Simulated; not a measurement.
Ra48+, configuration [Kr] 4d4.

Calculated with a radial shooting solver on a logarithmic mesh with Libxc functionals: non-relativistic Kohn-Sham, LB94 model potential, spin-polarised, spherical densities, point nucleus; open shells are filled with parallel spins first (spin-orbit coupling, left out, can overturn this in heavy ions); relativity is left out, which matters for an element this heavy.

Energy parts (hartree):
part                   energy
kinetic            21510.0652
electron-nucleus  -47207.5841
Hartree             4515.5111
(The LB94 potential has no energy functional, so no total or exchange-correlation energy is given.)

Orbitals (lengths in bohr, moments of r in powers of bohr):
orbital  occ.  eigenvalue (hartree)       <r^4>      <r^2>
1s up       1             -3460.657   3.909e-07  0.0003941
1s down     1             -3460.668   3.909e-07  0.0003941
2s up       1             -667.0590  0.00006136   0.006062
2s down     1             -666.9554  0.00006133   0.006060
2p up       3             -647.6259  0.00003810   0.004454
2p down     3             -647.5722  0.00003807   0.004453
3s up       1             -228.0692    0.001873    0.03575
3s down     1             -228.0903    0.001873    0.03576
3p up       3             -218.8839    0.001622    0.03261
3p down     3             -218.8660    0.001622    0.03263
3d up       5             -201.9267    0.001031    0.02467
3d down     5             -201.8127    0.001033    0.02471
4s up       1             -108.1349     0.02603     0.1376
4s down     1             -107.7684     0.02604     0.1375
4p up       3             -103.9564     0.02545     0.1350
4p down     3             -103.5993     0.02544     0.1349
4d up       4             -96.51087     0.02307     0.1260
4d down     0             -96.20130     0.02300     0.1257

The highest occupied level is 4d up at -2626.2 eV. The density falls to 0.001 e/bohr^3 at r = 0.92 bohr. Spin moment in Bohr magnetons: 4. The spin density at the nucleus is -3.02 e/bohr^3 (1s 1.04, 2s -10.32, 3s 10.99, 4s -4.73). For comparison, the ionisation energy in NIST's Atomic Spectra Database is 2662 eV (theoretical). In exact Kohn-Sham theory the highest level is minus the ionisation energy, but local and semilocal functionals leave it too shallow, through self-interaction and a potential that decays too fast; potentials with the right tail come closer.

The calculation behind this took 0.23 s of wall time on one thread (processor not recorded).
